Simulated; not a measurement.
A geometry optimisation was started from the structure below. FeCl2 (intended: SMILES [Cl][Fe][Cl]), bond Fe1-Cl3 stretched by 0.5 A.

```xyz
3

Fe     0.5944    -0.3685     0.3580
Cl     1.2389     0.4346    -1.4049
Cl    -1.8333    -0.0660     1.0468
```
Charge 0, spin multiplicity 5.

Calculation: CAM-B3LYP/def2-TZVP, unrestricted.

After 8 energy evaluations the energy has fallen by 124.1 kJ/mol and the intended bonds are there. The end point (D∞h): minimum.

Final geometry:
```xyz
3

Fe     0.0001    -0.0001     0.0001
Cl     1.6288     0.2936    -1.3502
Cl    -1.6289    -0.2934     1.3500
```

At the end point <S²> = 6.01. The multiplicity was held at 5; other spin states were not compared, and one may lie lower. Bonds are judged by distance (1.2 times the sum of covalent radii, 1.32 for bridging hydrogen, 1.5 where pieces are held stiffly; atoms across a flat four-ring of two O, N, S or halogen bridges, and doubly bridged s-block atoms, are not joined).
